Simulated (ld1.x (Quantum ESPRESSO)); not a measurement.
# What one change does to a pseudopotential (astatine, TM)

astatine, norm-conserving Troullier–Martins (Kleinman–Bylander form), made with ld1.x (Quantum ESPRESSO) 7.5 (PBE, fully relativistic). Core [Xe] 4f14 5d10, reference 6s2 6p4 (charge +1). Waves: 6p (bound): rc 1.80 bohr; 6d channel at 0.3 Ry: rc 1.65 bohr; 6s (bound): rc 1.40 bohr. Local part: the s channel. Core correction: none.

Open shells are filled in proportion to 2j + 1 (rel_dist='average').

Change: wave 6s (bound): rc 1.40 bohr becomes 6s (bound): rc 1.16 bohr.

Cutoffs: the cutoffs (Ry, on a coarse ladder) from which the occupation-weighted sum of valence levels, in a spherical-Bessel basis at the reference potential, stays within 10 and 1 mRy of its value at 400 Ry; they do not see the model core or the augmentation charge, which bear on the density cutoff. Errors are all-electron minus pseudo energies relative to the spin-unpolarised reference configuration.

What does the change do?

The bound ghosts move from d to d, p, s; the miss of the reference levels goes from 0.00 to 0.17 eV; of the 7 tests that both files solve, the error grows in 7 and shrinks in 0 by more than 15 % and 0.3 meV (median size 3.8 → 112.5 meV); the range in which the s phases agree narrows (upper end -0.3 → -1.5); the range in which the p3/2 phases agree narrows (upper end at the end of the scan → -0.3). That the errors move this way runs against the usual rule that smaller radii transfer better.

| quantity | base | changed |
| --- | --- | --- |
| cutoffs, loose and tight | 70 Ry, 180 Ry | not determined |
| bound ghosts | d3/2, d5/2 | p3/2, p1/2, d3/2, d5/2, s (extra level of the local part) |
| largest miss of a reference level, eV | 0.00 | 0.17 |
| error for 6s2 6p5, meV [ΔE -10.70 eV] | +0.7 | +95 |
| error for 6s2 6p3, meV [ΔE 18.93 eV] | -0.1 | +85 |
| error for 6s2 6p2, meV [ΔE 46.83 eV] | +3.8 | +135 |
| error for 6s2 6p5.3, meV [ΔE -12.44 eV] | +1.4 | +112 |
| error for 6s1 6p6, meV [ΔE 1.81 eV] | +29 | +129 |
| error for 6s1 6p5, meV [ΔE 13.18 eV] | +23 | +65 |
| error for 6s2 6p1, meV [ΔE 84.25 eV] | +42 | +274 |
| s: phases at 1.94 bohr within 0.05 rad from the reference energy up to (Ry; the scan ends near 5) | -0.3 | -1.5 |
| p1/2: phases at 1.94 bohr within 0.05 rad from the reference energy up to (Ry; the scan ends near 5) | to the end of the scan | to the end of the scan |
| p3/2: phases at 1.94 bohr within 0.05 rad from the reference energy up to (Ry; the scan ends near 5) | to the end of the scan | -0.3 |
| d3/2: phases at 1.94 bohr within 0.05 rad from the reference energy up to (Ry; the scan ends near 5) | 1.9 | 2.9 |
| d5/2: phases at 1.94 bohr within 0.05 rad from the reference energy up to (Ry; the scan ends near 5) | 2.0 | 3.0 |

 A true bound ghost makes a file unfit for plane-wave use even where its test errors are small: the radial tests pick states by their node count and pass the ghost by.

Run times: of two timed runs behind this, the shorter needed 2.2 s of wall time and the longer 3.1 s, on one thread (processor not recorded).
